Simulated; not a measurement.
Consider the redistribution: `C[SiH2][SiH2]O` + `BB[SiH2]F` → `C[SiH2][SiH2][SiH2]F` + `BBO`.

Gas-phase electronic energies from the program, PBE0-D4/def2-TZVP geometries. CCSD(T)/CBS is the MP2 limit (def2-TZVPP, def2-QZVPP) plus CCSD(T) − MP2 in def2-TZVPP, frozen cores. Functionals use def2-TZVPP. B3LYP here is the variant with VWN-RPA as its local correlation; programs differ in this. One conformer a species, not always the lowest.

Question: Is it downhill or uphill in electronic energy at CCSD(T)/CBS, and by how much? (An estimate is asked.)

Answer: the program gave: Downhill: ΔE = -0.56 eV.

Question: What do these levels give: PBE0-D4, B3LYP-D4, ωB97M-V, B2PLYP, r2SCAN, PBE0, CCSD/def2-TZVPP, CCSD(T)/def2-TZVPP, HF/def2-QZVPP, MP2/def2-QZVPP, SCS-MP2/def2-QZVPP, HF/CBS(def2)? (An estimate is asked.)

Answer: Computed: PBE0-D4 -0.61, B3LYP-D4 -0.55, ωB97M-V -0.54, B2PLYP -0.53, r2SCAN -0.49, PBE0 -0.58, CCSD/def2-TZVPP -0.56, CCSD(T)/def2-TZVPP -0.59, HF/def2-QZVPP -0.46, MP2/def2-QZVPP -0.55, SCS-MP2/def2-QZVPP -0.54, HF/CBS(def2) -0.46 eV.

Largest T1 diagnostic among the species: 0.014.

In def2-TZVPP, CCSD(T) changes the Hartree–Fock value by −0.11 eV (the triples alone add −0.03 eV) and MP2 changes it by −0.10 eV. The D4 term adds −0.04 eV with B3LYP and −0.02 eV with PBE0; it sums over pairs of atoms, weighted by their polarisabilities, and B3LYP, whose exchange is more repulsive, gets the larger term.

Wall times of runs on species here (7 to 14 atoms): PBE0-D4/def2-TZVPP single point (4 runs), 1.2 to 3.3 s each on 2 to 4 threads, plus one NVIDIA H100 GPU for one of the runs; PBE0-D4/def2-TZVP vibrational analysis (3 runs), 35 s to 2.2 min each on 2 to 4 threads. They ran on various AMD EPYC and Arm Neoverse processors. The hosts and some GPUs were shared with other jobs. The program was a development build.
